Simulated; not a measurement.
The numbers below are computed, except where a source is named.
The seaborgium ion Sg0.8+, 105.2 electrons, occupied as [Rn] 5f14 6d4 7s1.2 (fractional occupations, a model configuration). Level of theory: scalar-relativistic Kohn-Sham, PBE, spin-unpolarised, spherical densities, finite nucleus; Fermi nuclear charge, rms radius 5.97 fm (estimated from 0.836 A^(1/3) + 0.57 fm) (a radial shooting solver on a logarithmic mesh with Libxc functionals).

Unscreened Slater integrals over Kohn-Sham orbitals (cm^-1).

integral,value
"F0(6d,6d)",89178
"F2(6d,6d)",46084
"F4(6d,6d)",30244
"F0(6d,7s)",76145
"G2(6d,7s)",29842
"F0(6d,5f)",114140
"F2(6d,5f)",31441
"F4(6d,5f)",15336
"G1(6d,5f)",12585
"G3(6d,5f)",10358
"G5(6d,5f)",8074.6
"F0(6d,6p)",106740
"F2(6d,6p)",48770
"G1(6d,6p)",52397
"G3(6d,6p)",32658
"F0(7s,7s)",69101
"F0(7s,5f)",88230
"G3(7s,5f)",3837.7
"F0(7s,6p)",84499
"G1(7s,6p)",9272.0
"F0(5f,5f)",230710
"F2(5f,5f)",116070
"F4(5f,5f)",76616
"F6(5f,5f)",56612
"F0(5f,6p)",168080
"F2(5f,6p)",69293
"G2(5f,6p)",38097
"G4(5f,6p)",29235
"F0(6p,6p)",144190
"F2(6p,6p)",78833

Derived for the open shells (J is the average intra-shell exchange parameter used in DFT+U). 6d: Racah B = F2/49 - 5 F4/441 = 597.6 cm^-1, C = 35 F4/441 = 2400 cm^-1, C/B = 4.02, F4/F2 = 0.656, J = (F2 + F4)/14 = 5452 cm^-1.

Time and hardware: the run behind this took 0.26 s of wall time on one thread (processor not recorded).
